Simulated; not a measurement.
Pu78+, configuration [Ne] 3s2 3p4.

Method: scalar-relativistic Kohn-Sham, LDA (Slater exchange, Perdew-Zunger correlation), spin-polarised, spherical densities, finite nucleus; open shells are filled with parallel spins first (spin-orbit coupling, left out, can overturn this in heavy ions); Fermi nuclear charge, rms radius 5.8948 fm; computed with a radial shooting solver on a logarithmic mesh with Libxc functionals.

Energy parts (hartree):
part                       energy
total                 -21585.6147
kinetic                26808.5088
electron-nucleus      -49926.3499
Hartree                 1746.2932
exchange-correlation    -214.0668

Orbitals (lengths in bohr, moments of r in powers of bohr):
1s up: occ. 1; eigenvalue (hartree) -4752.528; <r^2> 0.0002465
1s down: occ. 1; eigenvalue (hartree) -4752.118; <r^2> 0.0002465
2s up: occ. 1; eigenvalue (hartree) -1102.720; <r^2> 0.003607
2s down: occ. 1; eigenvalue (hartree) -1102.387; <r^2> 0.003606
2p up: occ. 3; eigenvalue (hartree) -955.9832; <r^2> 0.003233
2p down: occ. 3; eigenvalue (hartree) -955.5687; <r^2> 0.003232
3s up: occ. 1; eigenvalue (hartree) -439.3364; <r^2> 0.02076
3s down: occ. 1; eigenvalue (hartree) -438.3726; <r^2> 0.02077
3p up: occ. 3; eigenvalue (hartree) -397.2300; <r^2> 0.02158
3p down: occ. 1; eigenvalue (hartree) -396.2713; <r^2> 0.02160

The highest occupied level is 3p down at -10783.1 eV. Spin moment in Bohr magnetons: 2. The spin density at the nucleus is -279.1 e/bohr^3 (1s -373.1, 2s -2.4, 3s 96.4). The density falls to 0.001 e/bohr^3 at r = 0.44 bohr. The electron density at the nucleus is 7.961e+06 e/bohr^3 (large components only). Summed over all electrons, <r^2> = 0.1550 bohr^2, which gives a Langevin (diamagnetic) susceptibility term of -0.123 x 10^-6 cm^3/mol. For comparison, the ionisation energy in NIST's Atomic Spectra Database is 10570 eV (theoretical). In exact Kohn-Sham theory the highest level is minus the ionisation energy; the functional's error, spin-orbit coupling or QED terms that a run lacks, the filling of open shells and the uncertainty of a tabulated value can all part the two.

Time and hardware: the calculation behind this needed 0.1 s (wall time) on one thread (processor not recorded).
